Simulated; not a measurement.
`CC(C)(C)C(C)(C)C` + `C[Se][SiH3]` → `C[SiH2][Se]C` + `CC(C)C(C)(C)C`  (formal exchange of groups at a C–C bond)

Isolated molecules relaxed with PBE0-D4/def2-TZVP; ΔE leaves out vibrations. CCSD(T)/CBS adds triple-zeta CCSD(T) − MP2 to the extrapolated MP2 energy (def2 sets, frozen cores). Functionals use def2-TZVPP. For Se outer-core shells are correlated without core-valence functions, which leaves a few kJ/mol of doubt a bond. Scalar relativity is left out up to krypton. One conformer a species, not always the lowest.

`CC(C)(C)C(C)(C)C`:

Cartesian coordinates in Å:
```
C 0.882 0.028 -1.746
C 0.573 0.441 -0.305
C 0.184 1.921 -0.320
C 1.865 0.308 0.504
C -0.573 -0.441 0.305
C -0.322 -1.929 0.050
C -1.930 -0.087 -0.306
C -0.679 -0.241 1.819
H 1.334 -0.964 -1.797
H -0.011 0.027 -2.376
H 1.591 0.734 -2.187
H -0.122 2.277 0.667
H -0.628 2.123 -1.020
H 1.042 2.524 -0.632
H 1.771 0.749 1.498
H 2.677 0.830 -0.010
H 2.172 -0.734 0.623
H 0.665 -2.247 0.395
H -1.063 -2.525 0.589
H -0.408 -2.181 -1.009
H -2.260 0.912 -0.015
H -1.917 -0.135 -1.398
H -2.687 -0.795 0.041
H -0.788 0.812 2.090
H 0.191 -0.638 2.345
H -1.559 -0.768 2.199
```

`C[Se][SiH3]`:

```xyz
9

C     0.495   -0.169    1.515
Se   -1.138   -0.672    0.560
Si   -0.518    0.145   -1.462
H     1.356   -0.675    1.082
H     0.361   -0.496    2.545
H     0.631    0.910    1.490
H    -1.642   -0.134   -2.390
H     0.721   -0.518   -1.949
H    -0.265    1.608   -1.393
```

`C[SiH2][Se]C`:

```xyz
12

C    -1.328   -0.063    1.205
Si    0.465   -0.563    1.048
Se    1.684    0.888   -0.207
C     0.761    0.566   -1.905
H    -1.811   -0.025    0.226
H    -1.871   -0.787    1.820
H    -1.413    0.922    1.668
H     0.550   -1.921    0.441
H     1.136   -0.574    2.375
H    -0.269    0.911   -1.853
H     0.799   -0.492   -2.158
H     1.296    1.139   -2.660
```

`CC(C)C(C)(C)C`:

Cartesian coordinates in Å:
```
C -0.966 -1.755 -0.372
C -0.093 -0.570 -0.772
C -0.805 0.229 -1.857
C 0.380 0.291 0.429
C 1.324 1.387 -0.064
C 1.157 -0.583 1.414
C -0.788 0.943 1.166
H -0.472 -2.419 0.338
H -1.909 -1.425 0.072
H -1.216 -2.349 -1.255
H 0.826 -0.978 -1.216
H -0.194 1.043 -2.249
H -1.742 0.656 -1.490
H -1.056 -0.424 -2.698
H 1.758 1.923 0.784
H 2.148 0.964 -0.648
H 0.811 2.122 -0.687
H 1.970 -1.116 0.912
H 1.600 0.034 2.201
H 0.518 -1.323 1.901
H -1.355 1.612 0.515
H -1.478 0.199 1.572
H -0.418 1.538 2.005
```

```tsv
level	ΔE (kcal/mol)
revPBE-D4	-11.3
r2SCANh	-12.8
MP2/def2-SVP	-8.0
CCSD/CBS(def2)	-11.7
```

Task: What does CCSD(T)/CBS give? (An estimate is asked.)

Result: Computed: -11.0 kcal/mol. The listed levels differ from it by -0.3, -1.8, 3.0, -0.7 kcal/mol.

Largest T1 diagnostic among the species: 0.009.

The D4 term adds +2.0 kcal/mol with B3LYP and +1.1 kcal/mol with PBE0; it sums over pairs of atoms, weighted by their polarisabilities, and B3LYP, whose exchange is more repulsive, gets the larger term. Leaving LDA and LC-ωPBE aside and taking each functional with its dispersion term where it has one, the values, not all of them listed here, spread over 1.6 kcal/mol, from B2PLYP to ωB97X-V. LDA lies +3.8 kcal/mol from PBE without D4. From BLYP to BHLYP (50 % exact exchange), in def2-TZVPP and without D4, ΔE moves by +1.4 kcal/mol.

B3LYP here is the variant with VWN-RPA as its local correlation; programs differ in this.

CCSD(T)/CBS has its own doubt, a few kJ/mol and more with outer-core shells, so smaller differences from it don't rank the levels.

Wall-clock times of runs on species here (9 to 26 atoms): revPBE-D4/def2-TZVPP single point (4 runs), 1.8 to 4.4 s each on 2 to 6 threads, plus one NVIDIA H100 GPU for 2 of the runs; PBE0-D4/def2-TZVPP single point (4 runs), 2 to 7 s each on 2 to 6 threads, plus one NVIDIA H100 GPU for 2 of the runs; CCSD(T)/def2-SVP single point (4 runs), 2.3 to 8 s each on 2 to 6 threads, plus one NVIDIA H100 GPU for 2 of the runs; wB97X-V/def2-TZVPP single point (4 runs), 2.8 to 18 s each on 2 to 6 threads, plus one NVIDIA H100 GPU for 2 of the runs; CCSD(T)/def2-TZVPP single point (4 runs), 26 s to 2.9 min each on 2 to 6 threads, plus one NVIDIA H100 GPU for 2 of the runs; PBE0-D4/def2-TZVP vibrational analysis (2 runs), 2.3 to 4 min each on 2 to 4 threads. The processor wasn't recorded. Some GPUs were shared, and the program was a development build.
